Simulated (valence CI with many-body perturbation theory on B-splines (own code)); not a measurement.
## Th LXXXV in three bases

Computed by configuration interaction combined with many-body perturbation theory (CI+MBPT): four valence electrons over a frozen Dirac-Fock core [He], a basis of 9 s, 9 p, 8 d, 6 f, 3 g, 1 h functions for each j, with the one-electron correlation potential Σ1, the two-electron term Σ2, the three-electron term Σ3, Breit, model QED; selected CI, second order for the rest, scaled by the run's own slope (own B-spline code, finite nucleus).

No measured spectrum was set against this ion. As an estimate, large intervals hold to a few tenths of a per cent, small ones and those within an open d or f shell to about a per cent.

The reference run has the lowest level (2s^2 2p1/2^2) J=0 and an ionisation energy of 29414.3 eV. Its largest variational space holds 20000 state functions.

Levels are named by their leading jj configuration (3d3/2^4 stands for four electrons in 3d with j = 3/2), which in mixed levels can hold well under half, so a name can repeat and another be missing. Letters in brackets count levels of one name in rising energy.

Changed runs:
A. basis 6 s, 6 p, 5 d, 3 f, 1 g
B. basis 5 s, 5 p, 4 d, 2 f

Excitation energies of the reference run in Ry, and shifts in cm⁻¹:

```tsv
Level	Reference	A	B
(2s^2 2p1/2 2p3/2) J=1	263.10	+403	+133
(2s^2 2p1/2 2p3/2) J=2	264.34	+621	+610
(2s 2p1/2^2 2p3/2) J=2	294.26	+191	-468
(2s 2p1/2^2 2p3/2) J=1	302.77	+225	-129
(2s^2 2p3/2^2) J=2	530.75	+739	+413
(2s^2 2p3/2^2) J=0	536.97	+587	+447
(2s 2p1/2 2p3/2^2) J=2 [a]	554.90	+332	-674
(2s 2p1/2 2p3/2^2) J=3	558.31	+841	+245
(2s 2p1/2 2p3/2^2) J=0	565.18	+193	-441
(2s 2p1/2 2p3/2^2) J=1 [a]	567.33	+620	+54
(2s 2p1/2 2p3/2^2) J=2 [b]	567.73	+764	+464
(2s 2p1/2 2p3/2^2) J=1 [b]	568.23	+564	+73
Ionisation energy (eV)	29414.3	+0.076	-0.02
```

Cost: 3 timed runs behind this needed 5.5 to 18 s of wall time each, on one thread of Arm Neoverse V1. The hosts were shared, so the times are rough.
